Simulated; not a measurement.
The numbers below are computed, except where a source is named.
Q: The mean radii <r> (bohr) of the occupied orbitals of an atom or ion are listed with their occupations. Level of theory: scalar-relativistic Kohn-Sham, PBE, spin-polarised, spherical densities, finite nucleus; Fermi nuclear charge, rms radius of each element as measured or else 0.836 A^(1/3) + 0.57 fm (a radial shooting solver on a logarithmic mesh with Libxc functionals).

orbital  occ.      <r>
1s up       1  0.01457
1s down     1  0.01457
2s up       1  0.06120
2s down     1  0.06120
2p up       3  0.05638
2p down     3  0.05638
3s up       1   0.1577
3s down     1   0.1577
3p up       3   0.1609
3p down     3   0.1609
3d up       5   0.1461
3d down     5   0.1461
4s up       1   0.3423
4s down     1   0.3423
4p up       3   0.3661
4p down     3   0.3658
4d up       5   0.3795
4d down     5   0.3789
4f up       7   0.3765
4f down     7   0.3753
5s up       1   0.6828
5s down     1   0.6817
5p up       3   0.7413

Name the element and its charge. Open shells, if any, are filled with parallel spins first.

A: Z = 88, radium, charge +23: Ra23+ in [Kr] 4d10 4f14 5s2 5p3. The 1s radius gives Z: for a bare nucleus <r> = (2 gamma + 1)/(2Z) with gamma = sqrt(1 - (Z/c)^2), 0.01439 bohr for Z = 88, and screening makes it slightly larger (0.01457 here). The occupations add up to 65, and the charge is Z minus that.

The run behind this took 0.26 s on one thread (processor not recorded).
